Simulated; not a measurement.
Computed with an electronic-structure code on PBE0-D4/def2-TZVP structures; ΔE is electronic, products minus reactants. CCSD(T)/CBS is the MP2 limit (def2-TZVPP, def2-QZVPP) plus CCSD(T) − MP2 in def2-TZVPP, frozen cores. Functionals use def2-TZVPP. def2 core potentials past Kr. For Hf, Zr outer-core shells are correlated without core-valence functions, which leaves a few kJ/mol of doubt a bond. One conformer a species, not always the lowest.

`O=C=[N][Hf]([OH])([OH])[F]` + `[OH][Zr]([F])([F])[F]` → `[OH][Hf]([OH])([OH])[F]` + `O=C=[N][Zr]([F])([F])[F]`  (redistribution)

```json
{"level": "PBE0-D4", "ΔE (kJ/mol)": "14.4"}
{"level": "SCS-MP2/def2-TZVPP", "ΔE (kJ/mol)": "15.9"}
```

(1) What does CCSD(T)/CBS give? (Best estimate.)

Largest T1 diagnostic among the species: 0.018.

Answers

(1) Computed: +15.8 kJ/mol. The listed levels differ from it by -1.4, 0.1 kJ/mol.

CCSD(T)/CBS has its own doubt, a few kJ/mol and more with outer-core shells, so smaller differences from it don't rank the levels.

Wall times of runs on species here: CCSD(T)/def2-TZVPP single point (4 runs), 5.5 s to 12 min each. They ran on 2 to 4 threads of various AMD EPYC and Arm Neoverse processors, plus one NVIDIA H100 GPU for one of the runs. Shared hosts and GPUs; development build.
